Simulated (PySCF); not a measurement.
**Heavy-atom effects in [W(SH)(CO)5]- (SMILES [O+]#[C-]->[W-]([SH])(<-[C-]#[O+])(<-[C-]#[O+])(<-[C-]#[O+])<-[C-]#[O+])**

Cartesian coordinates in Å; atom numbers follow the order of the lines, from 1:
```xyz
13

W     0.079    0.060   -0.085
S     0.045    0.031    2.541
H    -1.002   -0.808    2.708
C     0.121    0.084   -2.069
O     0.145    0.094   -3.233
C     2.132    0.067    0.010
O     3.282    0.069    0.062
C    -1.974    0.058   -0.038
O    -3.125    0.055    0.006
C     0.081    2.113    0.009
O     0.078    3.263    0.063
C     0.082   -1.994   -0.007
O     0.086   -3.144    0.056
```

Total charge -1.

[PySCF 2.14 with density-fitted X2C routines: GIAO shieldings; PBE0/pcSseg-1 (x2c-TZVPall-2c with s functions decontracted on W, pcSseg-1 with s functions decontracted on S), isolated molecule, finite nuclei, structure from PBE0-D3(BJ)/def2-SVP]

Equivalent atoms are averaged.

Isotropic shieldings, scalar-relativistic X2C:
| atoms | σ (ppm) |
| --- | --- |
| W1 | 4534 |
| S2 | 924.8 |
| O5 | -57.8 |
| O7/O9/O11/O13 | -67.9 |
| C4 | -40.1 |
| C6/C8/C10/C12 | -37.8 |
| H3 | 34.22 |

(1) Give the shieldings of the two-component calculation and the changes.

(2) How much does spin–orbit coupling lower the total energy, and what happens to the HOMO–LUMO gap?

Results:

(1) 
```tsv
atoms	place against the nearest atom past Zn	spin change	σ, full (ppm)
W1	itself	+3541	8075
S2	bonded	+40.4	965.2
O5	2 bonds away	-3.5	-61.3
O7/O9/O11/O13	2 bonds away	-1.6	-69.5
C4	bonded	+10.7	-29.5
C6/C8/C10/C12	bonded	+7.6	-30.2
H3	2 bonds away	+0.44	34.66
```

Spin change: spin–orbit X2C less spin-free X2C; at a heavy nucleus it also holds the spin-dependent field terms, which shield all compounds of the element alike (a few ppm at F already). Among H and C the largest spin change is at C4 (bonded): shielded by 10.7 ppm, so its chemical shift falls against a spin-free estimate.

(2) With screened-nuclear spin–orbit coupling the energy falls by 323.3 eV, nearly all of it in the cores of the heavy atoms; the gap goes from 3.74 to 3.73 eV.

Timing: of two timed runs behind this (inputs of 13 atoms), the shorter took 4 min of wall time and the longer 16 min, on one thread of Arm Neoverse V2. The hosts were shared with other jobs.
